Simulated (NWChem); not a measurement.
|  | SMILES | formula | geometry optimised at |
|---|---|---|---|
| A | CB[SiH3] | CH7BSi | PBE-D3(BJ)/def2-SVP |
| B | [TeH]N | NH3Te | PBE0/def2-SVP |
| C | N[Te]S | NH3TeS | PBE0/def2-SVP |
| D | [Cl][SnH3] | SnH3Cl | PBE-D3(BJ)/def2-SVP |

Problem. Rank by static isotropic polarisability, lowest first, as NWChem gives it at PBE0/def2-SVPD; def2 core potentials past Kr. Flexible species stand in one conformer each, which need not be the lowest.

Solution. B (52.0 bohr³), D (56.6 bohr³), A (60.1 bohr³), C (74.4 bohr³)
